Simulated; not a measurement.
Reactions of `C[SiH2]P`.

Computed with an electronic-structure code on PBE0-D4/def2-TZVP structures; ΔE is electronic, products minus reactants. CBS: MP2 limit from def2 TZ/QZ plus the TZ coupled-cluster correction, frozen cores. This one scheme is used for every species. DFT in def2-TZVPP. Each species was taken in one conformer, which may not be the lowest.

| reaction | HF/CBS(def2) (kJ/mol) | PBE0-D4 (kJ/mol) |
| --- | --- | --- |
| `C[SiH2]P` + `CO[SiH2]N` → `N[SiH2]OP` + `C[SiH2]C` | -75 | -54 |
| `C[SiH2]P` + `N[SiH](O)O` → `C[SiH2]N[SiH](O)O` + PH₃ | -52 | -29 |
| `C[SiH2]P` + `COC(=O)CC#N` → `N#C[SiH2]P` + `CCC(=O)OC` | -30 | -17 |
| `C[SiH2]P` + `COC` → `COC[SiH2]P` + CH₄ | 15 | 10 |
| `C[SiH2]P` + `N=C(F)F` → `FC(F)=NP` + `C[SiH3]` | 33 | 52 |
| `C[SiH2]P` → PH₃ + `C[SiH]` | 233 | 270 |

Give the CCSD(T)/CBS values in the same order. (Best estimate.)

The program gave: -65, -39, -28, 9, 48, 255 kJ/mol.

Largest T1 diagnostic: 0.015, for `COC(=O)CC#N`.

Wall-clock times of runs on species here: PBE0-D4/def2-TZVP vibrational analysis (14 runs), 1.7 s to 3.1 min each. They ran on 2 to 4 threads of various AMD EPYC and Arm Neoverse processors (where recorded), plus one NVIDIA H100 GPU for 2 of the runs. Some shared hosts and GPUs; development build.
